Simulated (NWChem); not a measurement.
System: CH3FN2OSi; SMILES N[Si@]1(F)N=CO1

```xyz
9

N     -1.2529     1.4300     0.1602
Si    -0.0091     0.3250    -0.0662
F      1.3544     1.1682    -0.1741
N     -0.2492    -1.0756    -1.1067
C     -0.0178    -1.7341    -0.0273
O      0.2367    -0.9838     1.0771
H     -1.0972     2.3742     0.4898
H     -2.2305     1.1840     0.0738
H     -0.0067    -2.8276     0.1025
```
Atoms are numbered in this order, from 1.

Program: NWChem. Geometry: optimised at PBE0/def2-SVP. Level B3LYP/def2-SVP: energy and gradient on several grids; changes count from the extra-fine grid, which is no exact limit either.

| grid | size of the energy change (μHa) | largest change of a gradient component (μHa/bohr) | time, medium = 1 (rough) |
|---|---|---|---|
| xcoarse | 400 | 4000 | about 1 |
| coarse | 20 | 200 | about 1 |
| medium | < 10 | 40 | about 1 |
| fine | < 10 | < 30 | about 1 |
| xfine | < 10 | < 30 | 2 |
